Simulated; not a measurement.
Results of a calculation; reference values are marked as such.
Species: the helium ion He+. Configuration: 1s1 (the NIST ground configuration).

Code: a radial shooting solver on a logarithmic mesh with Libxc functionals. Model: non-relativistic Kohn-Sham, LDA (Slater exchange, Perdew-Wang correlation), spin-unpolarised, spherical densities, point nucleus; without spin polarisation the odd electron is poorly described.

Energy parts (eV):
part                    energy
total                  -50.642
kinetic                 49.755
electron-nucleus      -104.044
Hartree                 16.115
exchange-correlation   -12.468

Orbitals (lengths in bohr, moments of r in powers of bohr; <r^-3> diverges for s and p1/2; r(max) is where P^2 peaks; r(90%) holds 90 % of the orbital's charge):
1s: occ. 1; eigenvalue (eV) -38.3873; r(90%) 1.42; r(max) 0.5162

The highest occupied level is 1s at -38.387 eV. The electron density at the nucleus is 2.335 e/bohr^3. Summed over all electrons, <r^2> = 0.8521 bohr^2, which gives a Langevin (diamagnetic) susceptibility term of -0.675 x 10^-6 cm^3/mol. The density falls to 0.001 e/bohr^3 at r = 2.05 bohr. Virial ratio -V/T = 2.01783.

The calculation behind this took 0.02 s (wall time) on one thread (processor not recorded).
